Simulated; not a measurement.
Program: an electronic-structure code. Geometries: PBE0-D4/def2-TZVP. ΔE: electronic, gas phase. CBS: MP2 limit from def2 TZ/QZ plus the TZ coupled-cluster correction, frozen cores. Functionals use def2-TZVPP. HSE06 is defined as in plane-wave codes. For Ge outer-core shells are correlated without core-valence functions, which leaves a few kJ/mol of doubt a bond. Scalar relativity is left out up to krypton. Each species was taken in one conformer, which may not be the lowest.

Reaction (ligand exchange at the Si–N bond): `[SiH3]NBS` + `[CH3][Ge][OH]` → `[CH3][Ge][O][SiH3]` + `NBS`

CCSD(T)/CBS gives -55.0 kJ/mol.

(1) Another level gave -57.6 kJ/mol. Which?
A. BHLYP-D4/def2-TZVPP
B. HSE06-D4/def2-TZVPP
C. B2PLYP/def2-TZVPP
D. revPBE-D4/def2-TZVPP

Largest T1 diagnostic among the species: 0.014.

## Answers

(1) C. B2PLYP -57.6, revPBE-D4 -47.1, HSE06-D4 -52.3, BHLYP-D4 -62.7 kJ/mol.

From BLYP to BHLYP (50 % exact exchange), in def2-TZVPP and without D4, ΔE moves by −5.9 kJ/mol. Leaving LDA and LC-ωPBE aside and taking each functional with its dispersion term where it has one, the values spread over 15.6 kJ/mol, from BHLYP-D4 to revPBE-D4.

CCSD(T)/CBS has its own doubt, a few kJ/mol and more with outer-core shells, so smaller differences from it don't rank the levels.

Wall times of runs on species here (7 to 10 atoms): revPBE-D4/def2-TZVPP single point (4 runs), 1.5 to 3.6 s each; PBE0-D4/def2-TZVP vibrational analysis (4 runs), 53 s to 7.9 min each. They ran on 2 threads of Arm Neoverse V1 (where recorded). Some hosts were shared with other jobs. The program was a development build.
